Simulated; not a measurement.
CH$_{5}$AlOSi, SMILES `[AlH2][CH]1O[SiH2]1`, relaxed with RKS PBE0-D4/def2-TZVP in the Gaussian-basis code of the program from a PBE-D4/def2-SVP geometry. The force threshold is 0.005 eV/Å; the program also tests the step.

Total charge 0; spin multiplicity 1.

Start:

```xyz
9

Al   -1.204    1.275   -0.111
C    -0.422   -0.479   -0.459
O    -0.280   -1.461    0.658
Si    1.246   -0.788    0.315
H    -1.370    1.761    1.405
H    -1.512    2.232   -1.358
H    -0.523   -0.982   -1.447
H     1.824    0.118    1.355
H     2.241   -1.677   -0.358
```

(1) How much energy does the relaxation release, and in how many steps? (Estimate.)

(2) Which bonds change most? (Best estimate.)

(3) Give the relaxed structure. (An estimate is asked.)

## Answers

(1) The program gave: 5.96 kJ/mol, in 9 steps, 2 of them rejected.

(2) Computed: O3–Si4 from 1.703 to 1.652 Å; C2–Si4 from 1.865 to 1.827 Å; C2–H7 from 1.113 to 1.093 Å; Si4–H9 from 1.494 to 1.478 Å.

(3) The program gave:
```xyz
9

Al   -1.205    1.278   -0.114
C    -0.374   -0.435   -0.463
O    -0.256   -1.426    0.655
Si    1.237   -0.806    0.313
H    -1.399    1.753    1.386
H    -1.556    2.207   -1.352
H    -0.503   -0.941   -1.423
H     1.844    0.079    1.331
H     2.211   -1.709   -0.334
```

Wall-clock times of runs on this molecule (9 atoms): PBE0-D4/def2-SVP single point, 1.4 s; PBE0-D4/def2-TZVP relaxation, 43 s; PBE0-D4/def2-TZVP vibrational analysis, 2.5 min. They ran on 2 threads of Arm Neoverse V1. The hosts were shared with other jobs. The program was a development build.
